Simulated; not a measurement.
Species: Rh4+. Configuration: [Ar] 3d10 4s1 4p6 4d5 5s1 (not the ground configuration). Method: scalar-relativistic Kohn-Sham, SCAN, spin-polarised, spherical densities, finite nucleus; open shells are filled with parallel spins first (spin-orbit coupling, left out, can overturn this in heavy ions); meta-GGA in the generalised Kohn-Sham scheme; Fermi nuclear charge, rms radius 4.4945 fm; computed with a radial shooting solver on a logarithmic mesh with Libxc functionals.

Normalised radial functions P(r) = r R(r), r in bohr:

```
   r/bohr * 3d up, o 3d down (the largest magnitude, 1.64, reaches the edge; | marks zero, & curves that meet)
 0.002236 &
 0.002935 &
 0.003883 &
 0.005097 &
 0.006744 &
 0.008923 &
  0.01171 &
   0.0155 &
   0.0205 |&
  0.02691 |&
  0.03561 | &
  0.04712 |   &
  0.06185 |       &
  0.08183 |             &
   0.1074 |                     &
   0.1421 |                                 &
    0.188 |                                             &
   0.2468 |                                                     &
   0.3266 |                                                      &
   0.4321 |                                             &
   0.5672 |                              &
   0.7504 |               &
   0.9929 |     &
    1.303 |&
    1.724 &
    2.263 &
    2.995 &
    3.963 &
    5.201 &
    6.882 &
```

3d up: eigenvalue -368.72 eV, 0 radial nodes, <r> = 0.370 bohr, 90 % of the charge inside 0.587 bohr. 3d down: eigenvalue -367.01 eV, 0 radial nodes, <r> = 0.370 bohr, 90 % of the charge inside 0.586 bohr.

Timing: the run behind this took 0.22 s of wall time on one thread (processor not recorded).
